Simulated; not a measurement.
The multiplicity was assumed; other spin states weren't computed. def2 core potentials replace the inner electrons of Hf.

All values below come from PBE-D3(BJ)/def2-SVP. No frequencies were computed at this level.

Input:
```yaml
crystal:
  periodic: [false, false, false]
  atoms:
    - { symbol: Hf, position_ang: [2.51279, 0.021615, 0.01062] }
    - { symbol: Hf, position_ang: [0.002452, 2.463709, 0.007263] }
    - { symbol: Hf, position_ang: [-0.003763, 0.016756, 2.504689] }
    - { symbol: Hf, position_ang: [-2.523089, 0.007984, 0.022174] }
    - { symbol: Hf, position_ang: [-0.005538, -2.464589, -0.03247] }
    - { symbol: Hf, position_ang: [0.022923, 0.021838, -2.482481] }
    - { symbol: O, position_ang: [1.38518, 1.348898, 1.353141] }
    - { symbol: H, position_ang: [1.920458, 1.93238, 1.916692] }
    - { symbol: O, position_ang: [1.161654, 1.10341, -1.152794] }
    - { symbol: O, position_ang: [1.125134, -1.139628, 1.149123] }
    - { symbol: O, position_ang: [1.355119, -1.375708, -1.348374] }
    - { symbol: H, position_ang: [1.956939, -1.921697, -1.946935] }
    - { symbol: O, position_ang: [-1.097974, 1.125931, 1.140095] }
    - { symbol: O, position_ang: [-1.403612, 1.392979, -1.372679] }
    - { symbol: H, position_ang: [-1.950689, 1.937713, -1.901946] }
    - { symbol: O, position_ang: [-1.371998, -1.374032, 1.373029] }
    - { symbol: H, position_ang: [-1.952499, -1.971175, 1.926562] }
    - { symbol: O, position_ang: [-1.147581, -1.141939, -1.162737] }
    - { symbol: O, position_ang: [3.512733, 1.9369, -0.012502] }
    - { symbol: O, position_ang: [1.928428, 3.494784, -0.028112] }
    - { symbol: C, position_ang: [3.137214, 3.136061, -0.005439] }
    - { symbol: C, position_ang: [4.243123, 4.232214, -0.017057] }
    - { symbol: F, position_ang: [4.438009, 4.679807, -1.226116] }
    - { symbol: F, position_ang: [5.380991, 3.796605, 0.495706] }
    - { symbol: F, position_ang: [3.84384, 5.326304, 0.761234] }
    - { symbol: O, position_ang: [3.520519, 0.010525, 1.963659] }
    - { symbol: O, position_ang: [1.931489, -0.012462, 3.49024] }
    - { symbol: C, position_ang: [3.139881, 0.000186, 3.140101] }
    - { symbol: C, position_ang: [4.213866, -0.012817, 4.229048] }
    - { symbol: F, position_ang: [4.849942, 1.212404, 4.30977] }
    - { symbol: F, position_ang: [5.154648, -0.925672, 3.997509] }
    - { symbol: F, position_ang: [3.75155, -0.26697, 5.450638] }
    - { symbol: O, position_ang: [3.494011, -1.958053, -0.003912] }
    - { symbol: O, position_ang: [1.944666, -3.504196, 0.000986] }
    - { symbol: C, position_ang: [3.122114, -3.135741, -0.006056] }
    - { symbol: C, position_ang: [4.20529, -4.218664, -0.024523] }
    - { symbol: F, position_ang: [4.792456, -4.381574, 1.204812] }
    - { symbol: F, position_ang: [5.224781, -3.949965, -0.840252] }
    - { symbol: F, position_ang: [3.734206, -5.410848, -0.371959] }
    - { symbol: O, position_ang: [3.553226, -0.009778, -1.980039] }
    - { symbol: O, position_ang: [1.932057, 0.007406, -3.518786] }
    - { symbol: C, position_ang: [3.139809, 0.001199, -3.140483] }
    - { symbol: C, position_ang: [4.202746, 0.018497, -4.197336] }
    - { symbol: F, position_ang: [4.301306, 1.199095, -4.849502] }
    - { symbol: F, position_ang: [3.998084, -0.922178, -5.180539] }
    - { symbol: F, position_ang: [5.459159, -0.248575, -3.717741] }
    - { symbol: O, position_ang: [-0.011436, 3.537427, 1.918655] }
    - { symbol: O, position_ang: [0.021983, 1.957203, 3.522242] }
    - { symbol: C, position_ang: [0.035284, 3.130356, 3.147378] }
    - { symbol: C, position_ang: [-0.019313, 4.219837, 4.226395] }
    - { symbol: F, position_ang: [-1.204274, 4.876534, 4.293656] }
    - { symbol: F, position_ang: [0.9104, 5.196221, 3.952508] }
    - { symbol: F, position_ang: [0.277387, 3.704749, 5.446685] }
    - { symbol: O, position_ang: [-1.93219, 3.538849, 0.006538] }
    - { symbol: O, position_ang: [-3.510936, 1.947787, -0.055181] }
    - { symbol: C, position_ang: [-3.145273, 3.129646, 0.011928] }
    - { symbol: C, position_ang: [-4.185445, 4.224564, -0.035144] }
    - { symbol: F, position_ang: [-4.379881, 4.771571, -1.234515] }
    - { symbol: F, position_ang: [-3.952827, 5.199005, 0.87263] }
    - { symbol: F, position_ang: [-5.415905, 3.718846, 0.384648] }
    - { symbol: O, position_ang: [0.014811, 3.5079, -1.929421] }
    - { symbol: O, position_ang: [0.011072, 1.953996, -3.553473] }
    - { symbol: C, position_ang: [0.000721, 3.152506, -3.147713] }
    - { symbol: C, position_ang: [0.018112, 4.242277, -4.235425] }
    - { symbol: F, position_ang: [-1.189804, 4.305384, -4.84288] }
    - { symbol: F, position_ang: [0.944837, 3.994425, -5.126801] }
    - { symbol: F, position_ang: [0.230419, 5.437512, -3.705186] }
    - { symbol: O, position_ang: [-1.967099, 0.022765, 3.548466] }
    - { symbol: O, position_ang: [-3.519185, 0.007462, 1.957935] }
    - { symbol: C, position_ang: [-3.145346, -0.01109, 3.108988] }
    - { symbol: C, position_ang: [-4.234933, 0.008998, 4.223735] }
    - { symbol: F, position_ang: [-4.285694, 1.192352, 4.822383] }
    - { symbol: F, position_ang: [-3.956805, -0.9663, 5.161609] }
    - { symbol: F, position_ang: [-5.427123, -0.265089, 3.689171] }
    - { symbol: O, position_ang: [-0.029305, -1.964171, 3.502787] }
    - { symbol: O, position_ang: [0.023501, -3.53205, 1.962461] }
    - { symbol: C, position_ang: [0.015834, -3.136596, 3.125322] }
    - { symbol: C, position_ang: [0.000402, -4.192567, 4.212636] }
    - { symbol: F, position_ang: [-1.209378, -4.259268, 4.852468] }
    - { symbol: F, position_ang: [0.925698, -3.959841, 5.154975] }
    - { symbol: F, position_ang: [0.250326, -5.410448, 3.707832] }
    - { symbol: O, position_ang: [-3.528189, -1.942725, -0.012998] }
    - { symbol: O, position_ang: [-1.948822, -3.565652, -0.00511] }
    - { symbol: C, position_ang: [-3.135813, -3.149716, 0.004666] }
    - { symbol: C, position_ang: [-4.21281, -4.258118, -0.000908] }
    - { symbol: F, position_ang: [-4.67001, -4.471744, 1.243741] }
    - { symbol: F, position_ang: [-3.742924, -5.367334, -0.506953] }
    - { symbol: F, position_ang: [-5.30062, -3.87168, -0.749936] }
    - { symbol: O, position_ang: [-3.526547, 0.015539, -1.94846] }
    - { symbol: O, position_ang: [-1.969316, 0.003026, -3.546692] }
    - { symbol: C, position_ang: [-3.161213, 0.000655, -3.122699] }
    - { symbol: C, position_ang: [-4.219873, -0.013736, -4.228213] }
    - { symbol: F, position_ang: [-4.831669, 1.204405, -4.309668] }
    - { symbol: F, position_ang: [-5.21593, -0.903993, -3.953875] }
    - { symbol: F, position_ang: [-3.727142, -0.255594, -5.431599] }
    - { symbol: O, position_ang: [0.004296, -3.515186, -1.948957] }
    - { symbol: O, position_ang: [-0.009389, -1.937804, -3.52506] }
    - { symbol: C, position_ang: [-0.015234, -3.136738, -3.129995] }
    - { symbol: C, position_ang: [-0.033315, -4.26334, -4.200823] }
    - { symbol: F, position_ang: [-1.23431, -4.852154, -4.298584] }
    - { symbol: F, position_ang: [0.901089, -5.162674, -4.001595] }
    - { symbol: F, position_ang: [0.274122, -3.704074, -5.448359] }
basis:
  gaussian: { orbitals: def2-svp }
hamiltonian:
  xc: pbe
  dispersion: d3bj
relax:
  max_steps: 150
  f_tol: 0.02
scf:
  lower_state_search: light
```

Output:

```
[...]
mean field -195844.13433108 eV, -7197.1391887450 hartree, gradient 2.1e-5 eV, S^2 0.000000; 0 other end points of the search recorded, 0 dependent functions left out
reference -195844.13448552 eV, -7197.1391944207 hartree; 400, 400 occupied and 1100, 1100 virtual orbitals, 15812 factors
relax step  26: F+E_penalty+E_count = -195849.44755182 eV  Δ(F+E_penalty+E_count) = -7.974e-4 eV  max|allowed force component| = 4.539e-2 eV/Å  Δτ_max = 0.0624 Å  (38 SCF iters, accepted)
these checks for a lower state are left out or cut short: starts, cluster_reference, orbital_swaps, neighbouring_geometries, increment
15812 factors; their error is unknown
1.02 GiB of the device are held for the grids
53.28 GiB of device memory are held for the factors and their scratch space
mean field -195844.13530826 eV, -7197.1392246560 hartree, gradient 2.4e-5 eV, S^2 0.000000; 0 other end points of the search recorded, 0 dependent functions left out
reference -195844.13546274 eV, -7197.1392303329 hartree; 400, 400 occupied and 1100, 1100 virtual orbitals, 15812 factors
relax step  27: F+E_penalty+E_count = -195849.44780813 eV  Δ(F+E_penalty+E_count) = -2.563e-4 eV  max|allowed force component| = 8.849e-2 eV/Å  Δτ_max = 0.0562 Å  (38 SCF iters, accepted)
these checks for a lower state are left out or cut short: starts, cluster_reference, orbital_swaps, neighbouring_geometries, increment
15812 factors; their error is unknown
1.02 GiB of the device are held for the grids
53.28 GiB of device memory are held for the factors and their scratch space
mean field evaluation 224: about -195844.1355 eV, gradient 2.0e-5 eV
mean field -195844.13545657 eV, -7197.1392301060 hartree, gradient 2.0e-5 eV, S^2 0.000000; 0 other end points of the search recorded, 0 dependent functions left out
reference -195844.13561105 eV, -7197.1392357832 hartree; 400, 400 occupied and 1100, 1100 virtual orbitals, 15812 factors
relax step  28: F+E_penalty+E_count = -195849.44817105 eV  Δ(F+E_penalty+E_count) = -3.629e-4 eV  max|allowed force component| = 4.446e-2 eV/Å  Δτ_max = 0.0032 Å  (42 SCF iters, accepted)
these checks for a lower state are left out or cut short: starts, cluster_reference, orbital_swaps, neighbouring_geometries, increment
15812 factors; their error is unknown
1.02 GiB of the device are held for the grids
53.28 GiB of device memory are held for the factors and their scratch space
mean field -195844.13551157 eV, -7197.1392321273 hartree, gradient 2.0e-5 eV, S^2 0.000000; 0 other end points of the search recorded, 0 dependent functions left out
reference -195844.13566607 eV, -7197.1392378051 hartree; 400, 400 occupied and 1100, 1100 virtual orbitals, 15812 factors
relax step  29: F+E_penalty+E_count = -195849.44846276 eV  Δ(F+E_penalty+E_count) = -2.917e-4 eV  max|allowed force component| = 1.983e-3 eV/Å  Δτ_max = 0.0152 Å  (41 SCF iters, accepted)
15812 factors; their error is unknown
1.02 GiB of the device are held for the grids
53.28 GiB of device memory are held for the factors and their scratch space
mean field evaluation 256: about -195844.1354 eV, gradient 2.3e-1 eV
mean field -195844.13551157 eV, -7197.1392321273 hartree, gradient 2.0e-5 eV, S^2 0.000000; 1 other end points of the search recorded, 0 dependent functions left out
reference -195844.13566607 eV, -7197.1392378051 hartree; 400, 400 occupied and 1100, 1100 virtual orbitals, 15812 factors
Total energy: -195849.44861726 eV, -7197.3344851600 hartree
Atom 0 at     2.550145    -0.046432     0.005366 Å, force     0.000217     0.001108    -0.000218 eV/Å
Atom 1 at     0.034764     2.465620     0.039869 Å, force     0.000109    -0.000320     0.000228 eV/Å
Atom 2 at     0.040928    -0.084929     2.516010 Å, force    -0.001518     0.000118    -0.000144 eV/Å
Atom 3 at    -2.475750    -0.045751     0.001633 Å, force    -0.000807     0.000607    -0.000765 eV/Å
Atom 4 at     0.035393    -2.559281    -0.032962 Å, force    -0.001423     0.000558    -0.001065 eV/Å
Atom 5 at     0.037918    -0.009317    -2.509355 Å, force    -0.000686    -0.000147     0.000122 eV/Å
Atom 6 at     1.448300     1.344211     1.435429 Å, force     0.000230     0.000069     0.000198 eV/Å
Atom 7 at     2.004335     1.917833     1.993394 Å, force     0.000002    -0.000289    -0.000392 eV/Å
Atom 8 at     1.087245     1.017925    -1.029442 Å, force     0.000153    -0.000639     0.000424 eV/Å
Atom 9 at     1.081870    -1.105637     1.031125 Å, force     0.000257     0.000015    -0.000091 eV/Å
Atom 10 at     1.449241    -1.437107    -1.427681 Å, force     0.000712    -0.000185     0.000024 eV/Å
Atom 11 at     2.016203    -1.983566    -2.001468 Å, force    -0.000424    -0.000286     0.000111 eV/Å
Atom 12 at    -1.009199     0.984560     1.066023 Å, force     0.000734    -0.000147     0.000192 eV/Å
Atom 13 at    -1.373727     1.385979    -1.388478 Å, force    -0.000088     0.000581    -0.000537 eV/Å
Atom 14 at    -1.927870     1.963208    -1.944601 Å, force     0.000057    -0.000280    -0.000306 eV/Å
Atom 15 at    -1.374406    -1.478970     1.394901 Å, force     0.000339    -0.000898     0.000690 eV/Å
Atom 16 at    -1.943307    -2.031730     1.960845 Å, force     0.000080     0.000427     0.000127 eV/Å
Atom 17 at    -1.004492    -1.073392    -1.054266 Å, force     0.000590    -0.000390     0.000192 eV/Å
Atom 18 at     3.603065     1.918321    -0.050836 Å, force     0.000032    -0.000158     0.000109 eV/Å
Atom 19 at     1.995625     3.522476    -0.025505 Å, force    -0.000371    -0.000138    -0.000048 eV/Å
Atom 20 at     3.175265     3.099634    -0.190569 Å, force    -0.000087    -0.000267    -0.000078 eV/Å
Atom 21 at     4.203729     4.137441    -0.716529 Å, force     0.000300    -0.000361     0.000234 eV/Å
Atom 22 at     4.156332     4.092087    -2.069484 Å, force    -0.000313     0.000432     0.000015 eV/Å
Atom 23 at     5.447814     3.840502    -0.319441 Å, force     0.000168     0.000129     0.000196 eV/Å
Atom 24 at     3.899109     5.378136    -0.316073 Å, force     0.000413     0.000192     0.000940 eV/Å
Atom 25 at     3.604888    -0.143043     1.964355 Å, force    -0.000396    -0.000308    -0.000299 eV/Å
Atom 26 at     2.000302    -0.166024     3.571918 Å, force    -0.000247    -0.000228     0.000251 eV/Å
Atom 27 at     3.193100    -0.216214     3.157408 Å, force     0.000660     0.000786     0.000050 eV/Å
Atom 28 at     4.295760    -0.311935     4.248264 Å, force    -0.000213    -0.000042    -0.000281 eV/Å
Atom 29 at     4.695231     0.944879     4.551874 Å, force    -0.000261     0.000006     0.000274 eV/Å
Atom 30 at     5.353211    -1.003136     3.801270 Å, force     0.000453     0.000446    -0.000003 eV/Å
Atom 31 at     3.829667    -0.895250     5.359427 Å, force     0.000113    -0.000219    -0.000021 eV/Å
Atom 32 at     3.605264    -2.007978     0.053368 Å, force     0.000504     0.000235     0.000220 eV/Å
Atom 33 at     1.997723    -3.613334     0.032916 Å, force     0.000772     0.000242     0.000121 eV/Å
Atom 34 at     3.184500    -3.195670     0.154249 Å, force    -0.000888    -0.000774    -0.000401 eV/Å
Atom 35 at     4.242470    -4.263346     0.546082 Å, force    -0.000070    -0.000516     0.000312 eV/Å
Atom 36 at     4.262128    -4.339186     1.897352 Å, force    -0.000129     0.000092     0.000193 eV/Å
Atom 37 at     5.464022    -3.921812     0.116235 Å, force     0.000215     0.000473    -0.000002 eV/Å
Atom 38 at     3.925204    -5.467490     0.051992 Å, force    -0.000027     0.000024    -0.000167 eV/Å
Atom 39 at     3.604771     0.067414    -1.958763 Å, force    -0.000044     0.000062     0.000017 eV/Å
Atom 40 at     1.996394     0.080988    -3.562139 Å, force     0.000692     0.000011     0.000049 eV/Å
Atom 41 at     3.179018     0.224945    -3.138131 Å, force    -0.000739    -0.001006    -0.000158 eV/Å
Atom 42 at     4.207333     0.730709    -4.186700 Å, force     0.000517     0.001211    -0.000175 eV/Å
Atom 43 at     4.049528     2.069195    -4.296565 Å, force     0.000214     0.000121     0.001067 eV/Å
Atom 44 at     3.988544     0.170019    -5.385253 Å, force    -0.000418     0.000613    -0.000214 eV/Å
Atom 45 at     5.465174     0.474461    -3.807027 Å, force     0.000073    -0.000758    -0.000037 eV/Å
Atom 46 at    -0.046327     3.490786     2.013490 Å, force    -0.000136    -0.000526     0.000220 eV/Å
Atom 47 at    -0.048123     1.863848     3.598175 Å, force     0.000278    -0.000278     0.000219 eV/Å
Atom 48 at    -0.189050     3.051645     3.190786 Å, force     0.000236     0.000569    -0.000856 eV/Å
Atom 49 at    -0.670726     4.090274     4.240441 Å, force    -0.000066     0.000053     0.000194 eV/Å
Atom 50 at    -2.013794     4.196165     4.118333 Å, force    -0.000447    -0.000595     0.000240 eV/Å
Atom 51 at    -0.120950     5.292732     4.018041 Å, force    -0.000158     0.000500    -0.000378 eV/Å
Atom 52 at    -0.380894     3.700319     5.487720 Å, force     0.000738     0.000278     0.000170 eV/Å
Atom 53 at    -1.925278     3.520908     0.119991 Å, force     0.001498     0.000619    -0.000524 eV/Å
Atom 54 at    -3.530186     1.914553     0.100057 Å, force     0.000680     0.000914    -0.000244 eV/Å
Atom 55 at    -3.117295     3.105921     0.189794 Å, force    -0.001983    -0.001267     0.000587 eV/Å
Atom 56 at    -4.213831     4.196681     0.341219 Å, force     0.000343    -0.000529     0.000095 eV/Å
Atom 57 at    -4.614059     4.566094    -0.896986 Å, force    -0.000332     0.000026    -0.000183 eV/Å
Atom 58 at    -3.737519     5.273586     0.978983 Å, force    -0.000106     0.000226    -0.000062 eV/Å
Atom 59 at    -5.271983     3.722659     1.012363 Å, force     0.000113    -0.000077     0.000255 eV/Å
Atom 60 at     0.115830     3.549429    -1.908202 Å, force     0.000052     0.000071     0.000366 eV/Å
Atom 61 at     0.113228     1.964898    -3.534277 Å, force    -0.000207     0.000105     0.000253 eV/Å
Atom 62 at     0.219928     3.148544    -3.101919 Å, force    -0.000223    -0.000347    -0.000269 eV/Å
Atom 63 at     0.466302     4.236623    -4.184076 Å, force     0.000204     0.000118     0.000045 eV/Å
Atom 64 at    -0.710898     4.519103    -4.784621 Å, force     0.000127    -0.000409    -0.000604 eV/Å
Atom 65 at     1.327133     3.788426    -5.110147 Å, force     0.000375     0.000050    -0.000088 eV/Å
Atom 66 at     0.954278     5.358876    -3.641794 Å, force    -0.000549     0.000342    -0.000431 eV/Å
Atom 67 at    -1.921783    -0.023502     3.570129 Å, force     0.000678     0.000433    -0.000299 eV/Å
Atom 68 at    -3.529018     0.010837     1.965847 Å, force    -0.000066    -0.000368     0.000393 eV/Å
Atom 69 at    -3.104403     0.130906     3.150108 Å, force    -0.000101    -0.000400    -0.000659 eV/Å
Atom 70 at    -4.138678     0.603736     4.207832 Å, force    -0.000413     0.000030     0.000209 eV/Å
Atom 71 at    -4.046637     1.951927     4.284671 Å, force     0.000095     0.000594    -0.000328 eV/Å
Atom 72 at    -3.872440     0.084342     5.414165 Å, force     0.000304    -0.000325     0.000300 eV/Å
Atom 73 at    -5.387727     0.275995     3.855330 Å, force    -0.000018    -0.000540    -0.000119 eV/Å
Atom 74 at     0.111736    -2.059572     3.540493 Å, force     0.000392    -0.000400    -0.000220 eV/Å
Atom 75 at     0.105475    -3.644612     1.913737 Å, force     0.000443    -0.000392    -0.000013 eV/Å
Atom 76 at     0.171917    -3.247496     3.111418 Å, force     0.000024     0.000749     0.000460 eV/Å
Atom 77 at     0.280896    -4.348431     4.202873 Å, force    -0.000067    -0.000009     0.000330 eV/Å
Atom 78 at    -0.953249    -4.562009     4.712687 Å, force    -0.000036    -0.000300    -0.000386 eV/Å
Atom 79 at     1.093944    -3.953140     5.193582 Å, force    -0.000366     0.000205     0.000056 eV/Å
Atom 80 at     0.740632    -5.497188     3.692706 Å, force     0.000369     0.000311    -0.000019 eV/Å
Atom 81 at    -3.531303    -2.004041    -0.091863 Å, force     0.000053     0.000276    -0.000003 eV/Å
Atom 82 at    -1.927072    -3.611859    -0.118737 Å, force     0.001289     0.000104     0.000210 eV/Å
Atom 83 at    -3.119963    -3.197003    -0.167465 Å, force    -0.001055     0.000122    -0.000082 eV/Å
Atom 84 at    -4.222051    -4.288481    -0.262797 Å, force     0.000498     0.000615    -0.000183 eV/Å
Atom 85 at    -4.613494    -4.599013     0.994755 Å, force     0.000036    -0.000338    -0.000043 eV/Å
Atom 86 at    -3.757081    -5.396128    -0.854311 Å, force    -0.000146    -0.000301    -0.000274 eV/Å
Atom 87 at    -5.283850    -3.840048    -0.945697 Å, force    -0.000132    -0.000177     0.000241 eV/Å
Atom 88 at    -3.528857    -0.088522    -1.958971 Å, force     0.000132    -0.000012     0.000485 eV/Å
Atom 89 at    -1.924248    -0.063366    -3.566140 Å, force     0.000392    -0.000203    -0.000069 eV/Å
Atom 90 at    -3.116931    -0.130019    -3.153551 Å, force    -0.000438    -0.000245    -0.000205 eV/Å
Atom 91 at    -4.221631    -0.207867    -4.243847 Å, force     0.000372    -0.000216     0.000291 eV/Å
Atom 92 at    -4.676503     1.045062    -4.472341 Å, force     0.000179     0.000149    -0.000436 eV/Å
Atom 93 at    -5.244911    -0.969238    -3.831143 Å, force    -0.000215     0.000278     0.000004 eV/Å
Atom 94 at    -3.739863    -0.706627    -5.389063 Å, force    -0.000053    -0.000599    -0.000022 eV/Å
Atom 95 at    -0.039021    -3.585297    -2.007433 Å, force    -0.000039    -0.000108     0.000938 eV/Å
Atom 96 at    -0.042188    -1.956659    -3.591311 Å, force     0.000232    -0.000124     0.000143 eV/Å
Atom 97 at    -0.149115    -3.149889    -3.189276 Å, force    -0.000067     0.000560    -0.000747 eV/Å
Atom 98 at    -0.529110    -4.203592    -4.265548 Å, force    -0.000480     0.000700    -0.000808 eV/Å
Atom 99 at    -1.878288    -4.306586    -4.278034 Å, force    -0.000738     0.000928    -0.000049 eV/Å
Atom 100 at    -0.008068    -5.403482    -3.974768 Å, force    -0.001229    -0.000830     0.000703 eV/Å
Atom 101 at    -0.114600    -3.830169    -5.482911 Å, force     0.000281    -0.000212     0.000247 eV/Å
Dipole moment:     0.135134    -0.117311     0.011251 e Å
```
